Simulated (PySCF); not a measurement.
PySCF job for ClFH5NSi2, SMILES N[Si@@H](Cl)[SiH2]F, PBE/def2-TZVP. Coordinates come from a r2SCAN-D4/def2-SVP optimisation. The structure was generated by enumeration; whether it is a known compound was not checked. One conformer was computed; it need not be the lowest.

```python
import numpy as np
from pyscf import gto, scf, dft, lo
from pyscf.data import radii
from pyscf.prop.polarizability import rks as pol

mol = gto.M(
    atom='''
    N    -1.62342561   -1.35034804   -0.26478793
    Si   -0.77406804    0.14003909   -0.27869080
    Cl   -0.95873094    1.30999494    1.47114228
    Si    1.53468854   -0.20938551   -0.28569219
    F     2.01723165   -1.04575875   -1.60425752
    H    -1.34499819   -2.10473711    0.35573690
    H    -2.62363507   -1.37664242   -0.44253588
    H    -1.33601496    0.95598293   -1.38783104
    H     2.25998656    1.09279062   -0.26729849
    H     1.90329511   -1.00219328    0.92570509
    ''',
    basis='def2-TZVP',
    charge=0,
    spin=0,
    max_memory=1600,
    verbose=4,
)
mf = dft.RKS(mol, xc='pbe').density_fit(auxbasis='def2-universal-jkfit')
mf.grids.level = 3
mf.conv_tol = 1e-10
mf.max_cycle = 100
mf.kernel()
mf.analyze()

# [left out here: the lines that compute and print the populations, bond orders and multipoles]
```

Log of the run:

```
PySCF version 2.14.0

[INPUT] verbose = 4
[INPUT] num. atoms = 10
[INPUT] num. electrons = 66
[INPUT] charge = 0
[INPUT] spin (= nelec alpha-beta = 2S) = 0
[INPUT] symmetry False subgroup None
[INPUT] Mole.unit = angstrom
[INPUT] Symbol           X                Y                Z      unit          X                Y                Z       unit  Magmom
[INPUT]  1 N     -1.623425610000  -1.350348040000  -0.264787930000 AA   -3.067829786505  -2.551787968443  -0.500376668791 Bohr   0.0
[INPUT]  2 Si    -0.774068040000   0.140039090000  -0.278690800000 AA   -1.462776597379   0.264635526833  -0.526649285436 Bohr   0.0
[INPUT]  3 Cl    -0.958730940000   1.309994940000   1.471142280000 AA   -1.811738903747   2.475531661166   2.780055999468 Bohr   0.0
[INPUT]  4 Si     1.534688540000  -0.209385510000  -0.285692190000 AA    2.900141027109  -0.395681268352  -0.539879995027 Bohr   0.0
[INPUT]  5 F      2.017231650000  -1.045758750000  -1.604257520000 AA    3.812015348304  -1.976197629868  -3.031607346074 Bohr   0.0
[INPUT]  6 H     -1.344998190000  -2.104737110000   0.355736900000 AA   -2.541678217136  -3.977376702109   0.672245313402 Bohr   0.0
[INPUT]  7 H     -2.623635070000  -1.376642420000  -0.442535880000 AA   -4.957951733104  -2.601477145258  -0.836271613493 Bohr   0.0
[INPUT]  8 H     -1.336014960000   0.955982930000  -1.387831040000 AA   -2.524702372722   1.806545917459  -2.622620572770 Bohr   0.0
[INPUT]  9 H      2.259986560000   1.092790620000  -0.267298490000 AA    4.270755643598   2.065074983294  -0.505120939610 Bohr   0.0
[INPUT] 10 H      1.903295110000  -1.002193280000   0.925705090000 AA    3.596706492124  -1.893870823080   1.749329092216 Bohr   0.0

nuclear repulsion = 356.160561559095
number of shells = 81
number of NR pGTOs = 321
number of NR cGTOs = 203
basis = def2-TZVP
ecp = {}


[settings echo left out]
init E= -1196.50660296547
  HOMO = -0.289971393653917  LUMO = -0.087636030995402  gap/eV = 5.50583
 [note: these belong to the initial guess; at convergence E = -1196.3777, HOMO = -0.2451, LUMO = -0.0562 hartree]
[...]
MO #156 energy= 2.62093162257497   occ= 0
MO #157 energy= 2.73279943699696   occ= 0
MO #158 energy= 2.80552198185204   occ= 0
MO #159 energy= 2.83858165095827   occ= 0
MO #160 energy= 3.08423632378673   occ= 0
MO #161 energy= 3.15307625866551   occ= 0
MO #162 energy= 3.20630197296828   occ= 0
MO #163 energy= 3.21729786960133   occ= 0
MO #164 energy= 3.55070894106228   occ= 0
MO #165 energy= 3.89883053726857   occ= 0
MO #166 energy= 3.99214227883511   occ= 0
MO #167 energy= 4.02032903964217   occ= 0
MO #168 energy= 4.15765144275915   occ= 0
MO #169 energy= 4.19284169762853   occ= 0
MO #170 energy= 4.30087309470758   occ= 0
MO #171 energy= 4.5635333484278    occ= 0
MO #172 energy= 4.62004025322032   occ= 0
MO #173 energy= 4.72067727367971   occ= 0
MO #174 energy= 4.88449637181499   occ= 0
MO #175 energy= 4.91401500052804   occ= 0
MO #176 energy= 5.16899852238839   occ= 0
MO #177 energy= 5.52745572486485   occ= 0
MO #178 energy= 5.99515585239901   occ= 0
MO #179 energy= 6.06265845388086   occ= 0
MO #180 energy= 6.08094600340797   occ= 0
MO #181 energy= 6.13755223945417   occ= 0
MO #182 energy= 6.20547202017806   occ= 0
MO #183 energy= 6.45538914223201   occ= 0
MO #184 energy= 6.73339646895096   occ= 0
MO #185 energy= 6.73497165353009   occ= 0
MO #186 energy= 6.7458616686821    occ= 0
MO #187 energy= 6.74602288074025   occ= 0
MO #188 energy= 6.77871596912392   occ= 0
MO #189 energy= 6.79413642004097   occ= 0
MO #190 energy= 7.01450806302361   occ= 0
MO #191 energy= 8.15271876233344   occ= 0
MO #192 energy= 8.15374317387619   occ= 0
MO #193 energy= 8.39547857091275   occ= 0
MO #194 energy= 8.40358272794298   occ= 0
MO #195 energy= 8.55242483066098   occ= 0
MO #196 energy= 10.5472374954607   occ= 0
MO #197 energy= 10.5754780334295   occ= 0
MO #198 energy= 10.5988291324727   occ= 0
MO #199 energy= 10.7458962215721   occ= 0
MO #200 energy= 11.1457491598672   occ= 0
MO #201 energy= 24.7142302593851   occ= 0
MO #202 energy= 31.3564166870801   occ= 0
MO #203 energy= 56.4140954963987   occ= 0
 ** Mulliken pop on meta-lowdin orthogonal AOs  **
 ** Mulliken pop  **
pop of  0 N 1s            1.99989
pop of  0 N 2s            1.33122
pop of  0 N 3s            0.00199
pop of  0 N 4s            0.00199
pop of  0 N 5s            0.00013
pop of  0 N 2px           1.31704
pop of  0 N 2py           1.38127
pop of  0 N 2pz           1.61752
pop of  0 N 3px           0.00359
pop of  0 N 3py           0.00537
pop of  0 N 3pz           0.01706
pop of  0 N 4px           0.00075
pop of  0 N 4py           0.00107
pop of  0 N 4pz           0.00079
pop of  0 N 3dxy          0.00086
pop of  0 N 3dyz          0.00176
pop of  0 N 3dz^2         0.00194
pop of  0 N 3dxz          0.00070
pop of  0 N 3dx2-y2       0.00102
pop of  0 N 4dxy          0.00024
pop of  0 N 4dyz          0.00017
pop of  0 N 4dz^2         0.00021
pop of  0 N 4dxz          0.00012
pop of  0 N 4dx2-y2       0.00027
pop of  0 N 4f-3          0.00007
pop of  0 N 4f-2          0.00019
pop of  0 N 4f-1          0.00039
pop of  0 N 4f+0          0.00029
pop of  0 N 4f+1          0.00029
pop of  0 N 4f+2          0.00029
pop of  0 N 4f+3          0.00065
pop of  1 Si 1s           1.99998
pop of  1 Si 2s           1.99958
pop of  1 Si 3s           1.06402
pop of  1 Si 4s           0.00467
pop of  1 Si 5s           0.00034
pop of  1 Si 2px          1.99980
pop of  1 Si 2py          1.99979
pop of  1 Si 2pz          1.99978
pop of  1 Si 3px          0.85389
pop of  1 Si 3py          0.65030
pop of  1 Si 3pz          0.71180
pop of  1 Si 4px          0.00848
pop of  1 Si 4py          0.00969
pop of  1 Si 4pz          0.01216
pop of  1 Si 5px          0.00062
pop of  1 Si 5py          0.00125
pop of  1 Si 5pz          0.00037
pop of  1 Si 6px          0.00008
pop of  1 Si 6py          0.00017
pop of  1 Si 6pz          0.00006
pop of  1 Si 3dxy         0.00686
pop of  1 Si 3dyz         0.01607
pop of  1 Si 3dz^2        0.01098
pop of  1 Si 3dxz         0.00852
pop of  1 Si 3dx2-y2      0.01277
pop of  1 Si 4dxy         0.00219
pop of  1 Si 4dyz         0.00298
pop of  1 Si 4dz^2        0.00133
pop of  1 Si 4dxz         0.00120
pop of  1 Si 4dx2-y2      0.00175
pop of  1 Si 4f-3         0.00025
pop of  1 Si 4f-2         0.00052
pop of  1 Si 4f-1         0.00134
pop of  1 Si 4f+0         0.00052
pop of  1 Si 4f+1         0.00061
pop of  1 Si 4f+2         0.00040
pop of  1 Si 4f+3         0.00111
pop of  2 Cl 1s           1.99999
pop of  2 Cl 2s           1.99964
pop of  2 Cl 3s           1.88124
pop of  2 Cl 4s           0.00209
pop of  2 Cl 5s           0.00023
pop of  2 Cl 2px          1.99989
pop of  2 Cl 2py          1.99989
pop of  2 Cl 2pz          1.99988
pop of  2 Cl 3px          1.91957
pop of  2 Cl 3py          1.81630
pop of  2 Cl 3pz          1.68088
pop of  2 Cl 4px          0.00240
pop of  2 Cl 4py          0.00140
pop of  2 Cl 4pz          0.00176
pop of  2 Cl 5px          0.00015
pop of  2 Cl 5py          0.00040
pop of  2 Cl 5pz          0.00059
pop of  2 Cl 6px          0.00022
pop of  2 Cl 6py          0.00013
pop of  2 Cl 6pz          0.00009
pop of  2 Cl 3dxy         0.00129
pop of  2 Cl 3dyz         0.00679
pop of  2 Cl 3dz^2        0.00486
pop of  2 Cl 3dxz         0.00244
pop of  2 Cl 3dx2-y2      0.00136
pop of  2 Cl 4dxy         0.00017
pop of  2 Cl 4dyz         0.00041
pop of  2 Cl 4dz^2        0.00045
pop of  2 Cl 4dxz         0.00029
pop of  2 Cl 4dx2-y2      0.00012
pop of  2 Cl 4f-3         0.00003
pop of  2 Cl 4f-2         0.00017
pop of  2 Cl 4f-1         0.00061
pop of  2 Cl 4f+0         0.00022
pop of  2 Cl 4f+1         0.00011
pop of  2 Cl 4f+2         0.00025
pop of  2 Cl 4f+3         0.00003
pop of  3 Si 1s           1.99998
pop of  3 Si 2s           1.99957
pop of  3 Si 3s           1.08578
pop of  3 Si 4s           0.00568
pop of  3 Si 5s           0.00038
pop of  3 Si 2px          1.99980
pop of  3 Si 2py          1.99979
pop of  3 Si 2pz          1.99978
pop of  3 Si 3px          0.85413
pop of  3 Si 3py          0.74991
pop of  3 Si 3pz          0.56320
pop of  3 Si 4px          0.01116
pop of  3 Si 4py          0.01168
pop of  3 Si 4pz          0.01238
pop of  3 Si 5px          0.00035
pop of  3 Si 5py          0.00075
pop of  3 Si 5pz          0.00134
pop of  3 Si 6px          0.00005
pop of  3 Si 6py          0.00010
pop of  3 Si 6pz          0.00013
pop of  3 Si 3dxy         0.00567
pop of  3 Si 3dyz         0.00884
pop of  3 Si 3dz^2        0.01549
pop of  3 Si 3dxz         0.00639
pop of  3 Si 3dx2-y2      0.01233
pop of  3 Si 4dxy         0.00250
pop of  3 Si 4dyz         0.00268
pop of  3 Si 4dz^2        0.00213
pop of  3 Si 4dxz         0.00215
pop of  3 Si 4dx2-y2      0.00112
pop of  3 Si 4f-3         0.00036
pop of  3 Si 4f-2         0.00042
pop of  3 Si 4f-1         0.00095
pop of  3 Si 4f+0         0.00056
pop of  3 Si 4f+1         0.00050
pop of  3 Si 4f+2         0.00042
pop of  3 Si 4f+3         0.00108
pop of  4 F 1s            1.99995
pop of  4 F 2s            1.85027
pop of  4 F 3s            0.00162
pop of  4 F 4s            0.00046
pop of  4 F 5s            0.00004
pop of  4 F 2px           1.91129
pop of  4 F 2py           1.88358
pop of  4 F 2pz           1.82039
pop of  4 F 3px           0.00310
pop of  4 F 3py           0.00223
pop of  4 F 3pz           0.00133
pop of  4 F 4px           0.00016
pop of  4 F 4py           0.00031
pop of  4 F 4pz           0.00062
pop of  4 F 3dxy          0.00075
pop of  4 F 3dyz          0.00253
pop of  4 F 3dz^2         0.00209
pop of  4 F 3dxz          0.00161
pop of  4 F 3dx2-y2       0.00064
pop of  4 F 4dxy          0.00014
pop of  4 F 4dyz          0.00046
pop of  4 F 4dz^2         0.00036
pop of  4 F 4dxz          0.00029
pop of  4 F 4dx2-y2       0.00010
pop of  4 F 4f-3          0.00001
pop of  4 F 4f-2          0.00005
pop of  4 F 4f-1          0.00008
pop of  4 F 4f+0          0.00004
pop of  4 F 4f+1          0.00004
pop of  4 F 4f+2          0.00004
pop of  4 F 4f+3          0.00001
pop of  5 H 1s            0.74471
pop of  5 H 2s            0.00528
pop of  5 H 3s            0.00411
pop of  5 H 2px           0.00025
pop of  5 H 2py           0.00067
pop of  5 H 2pz           0.00127
pop of  6 H 1s            0.74308
pop of  6 H 2s            0.00548
pop of  6 H 3s            0.00413
pop of  6 H 2px           0.00064
pop of  6 H 2py           0.00039
pop of  6 H 2pz           0.00115
pop of  7 H 1s            1.06967
pop of  7 H 2s            0.00397
pop of  7 H 3s            0.00082
pop of  7 H 2px           0.00068
pop of  7 H 2py           0.00135
pop of  7 H 2pz           0.00185
pop of  8 H 1s            1.07056
pop of  8 H 2s            0.00399
pop of  8 H 3s            0.00090
pop of  8 H 2px           0.00110
pop of  8 H 2py           0.00281
pop of  8 H 2pz           0.00017
pop of  9 H 1s            1.07641
pop of  9 H 2s            0.00385
pop of  9 H 3s            0.00092
pop of  9 H 2px           0.00037
pop of  9 H 2py           0.00135
pop of  9 H 2pz           0.00225
 [note: PySCF takes these on meta-Lowdin orbitals]
 ** Mulliken atomic charges  **
charge of    0N =     -0.68915
charge of    1Si =      0.61377
charge of    2Cl =     -0.32633
charge of    3Si =      0.64048
charge of    4F =     -0.48460
charge of    5H =      0.24370
charge of    6H =      0.24514
charge of    7H =     -0.07835
charge of    8H =     -0.07953
charge of    9H =     -0.08514
Dipole moment(X, Y, Z, Debye): -1.44923, -1.16517,  0.27287
Mulliken charges [-0.5583  0.3381 -0.2461  0.3555 -0.2956  0.2369  0.2368 -0.0127 -0.0238
 -0.0308] spin [0. 0. 0. 0. 0. 0. 0. 0. 0. 0.]
lowdin charges [-0.241  -0.233   0.1758  0.0724 -0.0138  0.1626  0.1627 -0.0249 -0.0294
 -0.0314] spin [0. 0. 0. 0. 0. 0. 0. 0. 0. 0.]
meta_lowdin charges [-0.6891  0.6138 -0.3263  0.6405 -0.4846  0.2437  0.2451 -0.0783 -0.0795
 -0.0851] spin [0. 0. 0. 0. 0. 0. 0. 0. 0. 0.]
IAO charges [-0.8143  0.7181 -0.3499  0.7498 -0.5221  0.2768  0.2776 -0.1056 -0.1124
 -0.1179] spin [0. 0. 0. 0. 0. 0. 0. 0. 0. 0.]
bond order N1-Si2: Mayer 1.240, Wiberg (Lowdin) 1.622
bond order Si2-Cl3: Mayer 1.092, Wiberg (Lowdin) 1.728
bond order Si2-Si4: Mayer 0.914, Wiberg (Lowdin) 1.078
bond order Cl3-Si4: Mayer 0.063, Wiberg (Lowdin) 0.134
bond order Si4-F5: Mayer 1.102, Wiberg (Lowdin) 1.727
bond order N1-H6: Mayer 0.912, Wiberg (Lowdin) 0.947
bond order Si2-H6: Mayer 0.024, Wiberg (Lowdin) 0.101
bond order N1-H7: Mayer 0.911, Wiberg (Lowdin) 0.944
bond order Si2-H7: Mayer 0.025, Wiberg (Lowdin) 0.102
bond order Si2-H8: Mayer 0.919, Wiberg (Lowdin) 0.909
bond order Si4-H9: Mayer 0.917, Wiberg (Lowdin) 0.939
bond order Si4-H10: Mayer 0.910, Wiberg (Lowdin) 0.935
dipole / D [-1.4492 -1.1652  0.2729] traceless quadrupole (Buckingham) / D A [[ 4.469   7.3868  5.0652]
 [ 7.3868  1.1949 -6.7762]
 [ 5.0652 -6.7762 -5.6639]]
ESP charges [-0.8758  0.3097 -0.203   0.3773 -0.2284  0.3764  0.3914 -0.0142 -0.0746
 -0.0588]
Isotropic polarizability 74.257561084
Polarizability anisotropy 10.1776701213
 [note: both in bohr^3. This anisotropy uses only the diagonal elements in these axes (80.93, 71.98, 69.86); the rotation-invariant one also includes the off-diagonal elements (xy -0.74, xz -1.51, yz 6.27) and is larger]
```

Self-consistency was reached.

Cost: roughly 110 core-seconds.
